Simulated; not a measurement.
Reactions of ClF3Ti, SMILES `[F][Ti]([F])([F])[Cl]`.

Program: an electronic-structure code. Geometries: PBE0-D4/def2-TZVP. ΔE: electronic, gas phase. CCSD(T)/CBS is the MP2 limit (def2-TZVPP, def2-QZVPP) plus CCSD(T) − MP2 in def2-TZVPP, frozen cores. This one scheme is used for every species. def2 core potentials past Kr. For Br, Ge, I, In, Mo, Ti outer-core shells are correlated without core-valence functions, which leaves a few kJ/mol of doubt a bond. Scalar relativity is left out up to krypton. One conformer a species, not always the lowest.

Q: Order these by ΔE at CCSD(T)/CBS, lowest first. (Estimate.)
A. `[F][Ti]([F])([F])[Cl]` + `[F][GeH2][I]` → `[F][Ti]([F])([Cl])[I]` + `[F][GeH2][F]`
B. `[F][Ti]([F])([F])[Cl]` + `C[N]=[Mo]([OH])([F])([Cl])[Cl]` → `[OH][Ti]([F])([F])[F]` + `C[N]=[Mo]([F])([Cl])([Cl])[Cl]`
C. `[F][Ti]([F])([F])[Cl]` + `C#C` → `C#[C][Ti]([F])([F])[F]` + HCl
D. `[F][Ti]([F])([F])[Cl]` + HBr → `[F][Ti]([F])([F])[Br]` + HCl
E. `[F][Ti]([F])([F])[Cl]` + `[F][InH][Cl]` → `[F][Ti]([F])([Cl])[Cl]` + `[F][InH][F]`
F. `[F][Ti]([F])([F])[Cl]` + `OCC(F)(F)F` → `FC(F)(F)C[O][Ti]([F])([F])[F]` + HCl

A: B (-22.9 kJ/mol), D (-2.0 kJ/mol), F (+9.3 kJ/mol), A (+36.8 kJ/mol), E (+71.2 kJ/mol), C (+118.3 kJ/mol).

Largest T1 diagnostic: 0.024, for `[F][Ti]([F])([Cl])[Cl]`.

Wall times of runs on species here: PBE0-D4/def2-TZVP vibrational analysis (17 runs), 1.5 s to 2.1 min each. They ran on 2 to 4 threads of various AMD EPYC, Arm Neoverse and Intel Xeon processors (where recorded), plus one NVIDIA H100 GPU for 3 of the runs. Some shared hosts and GPUs; development build.
